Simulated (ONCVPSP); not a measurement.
**Pseudopotential generation for astatine: ONCV, PBEsol, fully relativistic.**

- Element: At
- Generator: ONCVPSP 4.0.1
- Type: optimised norm-conserving Vanderbilt (ONCV)
- Functional: PBEsol
- Relativity: fully relativistic
- Frozen core: [Xe] 4f14
- Valence charge: 17
- Reference configuration: 5d10 6s2 6p5
- Partial waves: 6s: rc 1.70 bohr, ncon 4, nbas 7, qcut 2.9 1/bohr, 1 projector; 6p: rc 2.05 bohr, ncon 4, nbas 7, qcut 4.5 1/bohr, 3 projectors, debl 2.7 Ha; 5d: rc 1.35 bohr, ncon 5, nbas 9, qcut 10.5 1/bohr, 2 projectors, debl 3.2 Ha; f scattering state at 0.15 Ha: rc 1.75 bohr, ncon 5, nbas 9, qcut 5.8 1/bohr, 2 projectors, debl 4 Ha
- Local potential: polynomial inside 0.95 bohr (lpopt 5, dvloc0 2 Ha)
- Core correction: Teter function, parameters optimised by the program

Open shells are filled in proportion to 2j + 1.

Results:

```
Cutoffs needed             : 30 Ha and 47 Ha (the cutoffs (Ha) at which the residual kinetic energy of the hardest occupied pseudo-wave falls to 1 and 0.1 mHa per electron)
Ghost test                 : ghosts flagged at negative energy: s at -431.7 eV, p3/2 at -47.1 eV, s at -0.11 eV; GHOST(+) flagged for p1/2 at 5.0 eV, p3/2 at 479.5 eV; a true bound ghost makes a file unfit for plane-wave use
Configuration tests        : 1 of 4 tests not solved or not reliable
rms error of d²Exc/dni dnj : 6.72 mHa without and 1.22 mHa with the model core
```

Generation and tests took about 9.9 s on one core of a shared server CPU.
